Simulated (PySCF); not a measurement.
The aim was a calculation of C2H5N, charge -1, doublet, geometry from GFN2-xTB (a state made from the parent by changing its charge; the spin is typed, not shown lowest) with PySCF with B3LYP/6-31+G*, IEF-PCM(water).

PySCF was given this input:
```python
from pyscf import gto, scf, dft, solvent

mol = gto.M(
    atom='''
C     1.06744403   -0.36494413    0.02291442
N    -0.05391013    0.36715194    0.45901069
C    -1.15394860    0.24921207   -0.36541441
H     1.58489991    0.06435715   -0.88256974
H     1.82861624   -0.39022302    0.82225643
H     0.85562648   -1.43504073   -0.26047447
H    -1.28575083   -0.69295479   -0.94707209
H    -2.08699339    0.57819013    0.10978499
''',
    basis='6-31+g*',
    charge=-1,
    spin=1,
    verbose=3,
)

mf = dft.UKS(mol)
mf.xc = 'b3lyp'
mf.PCM()
mf.kernel()
```

It wrote (shortened):

```
converged SCF energy = -133.903597943829  <S^2> = 0.75343226  2S+1 = 2.0034293
```

### Question
Why isn't this the intended calculation, and what should change?

### Answer
mf.PCM() returns a new object, which wasn't kept. The run ends without an error, but with the wrong result: -133.90360 Eh against -134.00245 Eh for the correct input (62.03 kcal/mol). Mend: mf = mf.PCM().
```diff
 mf.xc = 'b3lyp'
-mf.PCM()
+mf = mf.PCM()
+mf.with_solvent.method = 'IEF-PCM'
+mf.with_solvent.eps = 78.3553
 mf.kernel()
```
